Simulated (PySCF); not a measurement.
Te(OH)(NMe2) (C2H7NOTe), SMILES [Te](N(C)C)O.

Geometry optimised at PBE0-D3(BJ)/def2-SVP. The structure was generated by enumeration, and PubChem lists no compound with its InChIKey, so it may never have been made. The def2 effective core potentials stand for the cores of Te; spin–orbit coupling is left out. One conformer was computed; it need not be the lowest.

Two levels are set side by side: PBE/def2-TZVP (PySCF) and M06-2X/def2-TZVP (PySCF). Same geometry, gas phase. Differences are taken from unrounded values.

| quantity | M06-2X |
|---|---|
| orbital gap (eV) | 7.02 |
| highest occupied level (eV) | -7.28 |
| lowest empty level (eV) | -0.26 |
| dipole moment (D) | 1.93 |
| mean polarisability (bohr³) | 73.0 |

What does PBE give, and how far is it from M06-2X? (An estimate is asked for; the answer gives what the named calculation found.)


```tsv
quantity	PBE	PBE minus M06-2X
orbital gap (eV)	2.97	-4.04
highest occupied level (eV)	-4.94	2.34
lowest empty level (eV)	-1.97	-1.71
dipole moment (D)	1.93	-0.01
mean polarisability (bohr³)	78.1	5.1
```

PBE's occupied levels lie high since its potential decays too fast outside the molecule; exact exchange lowers them and widens the gap. PBE's more diffuse valence density responds more strongly to a field. Differences between two approximate levels are no errors against the true value.

Rough cost on one machine, each run with all the roots and properties that it gave: M06-2X against PBE about 4 times.
